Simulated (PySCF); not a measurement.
Phenyldichloroborane, C6H5BCl2.
Numbering: `[Cl:1][B:2]([Cl:3])[c:4]1[cH:5][cH:6][cH:7][cH:8][cH:9]1` (hydrogens: H10 on C5; H11 on C6; H12 on C7; H13 on C8; H14 on C9)

Level of theory: PySCF, PBE0-D3(BJ)/def2-SVP geometry optimisation, gas phase.

Q: List the bond lengths, angles and torsions at this level.

A: 
```json
{"bond": "Cl1–B2, B2–Cl3", "length (Å)": "1.758", "order": "single"}
{"bond": "B2–C4", "length (Å)": "1.547", "order": "single"}
{"bond": "C4–C5, C4–C9", "length (Å)": "1.408", "order": "aromatic"}
{"bond": "C5–C6, C8–C9", "length (Å)": "1.391", "order": "aromatic"}
{"bond": "C6–C7, C7–C8", "length (Å)": "1.395", "order": "aromatic"}
{"bond": "C5–H10, C9–H14", "length (Å)": "1.093", "order": "single"}
{"bond": "C6–H11, C8–H13", "length (Å)": "1.092", "order": "single"}
{"bond": "C7–H12", "length (Å)": "1.093", "order": "single"}
```

Bonds in one row agree within 0.01 Å and their mean is given. Orders are formal, as drawn. A selection of angles:
```json
{"angle": "Cl1–B2–Cl3", "degrees": "117.1"}
{"angle": "Cl1–B2–C4", "degrees": "121.4"}
{"angle": "B2–C4–C5", "degrees": "121.0"}
{"angle": "C5–C4–C9", "degrees": "118.1"}
{"angle": "C4–C5–C6", "degrees": "121.0"}
{"angle": "C4–C5–H10", "degrees": "119.1"}
{"angle": "C6–C5–H10", "degrees": "119.8"}
{"angle": "C5–C6–C7", "degrees": "119.9"}
{"angle": "C5–C6–H11", "degrees": "120.1"}
{"angle": "C7–C6–H11", "degrees": "120.1"}
{"angle": "C6–C7–C8", "degrees": "120.1"}
{"angle": "C6–C7–H12", "degrees": "120.0"}
```

Dihedral angles: Cl1–B2–C4–C5 -179° (antiperiplanar).

B2 (three-coordinate boron) is planar (angles 121.5°, 121.4° and 117.1°, sum 360.0°, 0.00 Å off the plane of its three neighbours). Of the pairs four or more bonds apart, Cl1···H14 is among the closest relative to their van der Waals radii: 2.72 Å, 92 % of the sum of Bondi's values. The 9 heavy atoms lie in one plane (0.008 Å rms). The 6-membered ring C4–C5–C6–C7–C8–C9 has internal angles of 118.1° to 121.0° (sum 720°, against 720° for a flat polygon); it is planar, 0.00 Å rms from its mean plane, widest ring torsion 0°.

Point group: C2v (every atom within 0.08 Å of its image). No frequency check.

Timing: the PBE0-D3(BJ)/def2-SVP geometry optimisation behind this (14 atoms in its input) took 98 s of wall time on one thread (processor not recorded).
